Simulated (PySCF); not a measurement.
Lowest empty level (eV) of eight silicon and germanium compounds: PBE beside B3LYP, computed with PySCF for isolated molecules in the bases named; differences from unrounded values. The eight are the first of their class met in an unordered collection, after screening for sound electronic states; none was chosen by its value. Each molecule has one DFT geometry for both levels.

```
molecule                                                                                                  basis  B3LYP    PBE  difference
----------------------------------------------------------------------------------------------------  ---------  -----  -----  ----------
C4H8Si2, SMILES [SiH3]C1=CC=C[SiH2]1                                                                  def2-TZVP  -2.10  -2.82       -0.72
C₄H₁₀OSi, SMILES CC1([SiH2]O)CC1                                                                      def2-TZVP   0.06  -0.51       -0.57
CH₅FOSi₂, SMILES [SiH2]1OC[Si@@H]1F                                                                   def2-TZVP  -0.96  -1.64       -0.68
CH3ClF2OSi, SMILES OC[Si](F)(F)Cl                                                                     def2-TZVP  -0.04  -0.70       -0.66
CH3Cl2NSi2, SMILES [SiH2]1C=N[Si]1(Cl)Cl                                                              def2-TZVP  -1.89  -2.78       -0.89
Si(F)(H)(SiH3)2 (FH7Si3), SMILES F[SiH]([SiH3])[SiH3]                                                 def2-TZVP  -1.19  -1.89       -0.70
CH6OSi2, SMILES CO[Si][SiH3] (connectivity only; charge and spin as stated), neutral, multiplicity 1  def2-TZVP  -2.58  -3.22       -0.64
Si(F)(Br)(NH2)2 (BrFH4N2Si), SMILES N[Si](N)(F)Br                                                     def2-TZVP   0.15  -0.37       -0.52
```

PBE lies below B3LYP in 8 and above it in 0 of the eight; the mean signed difference is -0.67 and the largest -0.89 eV.
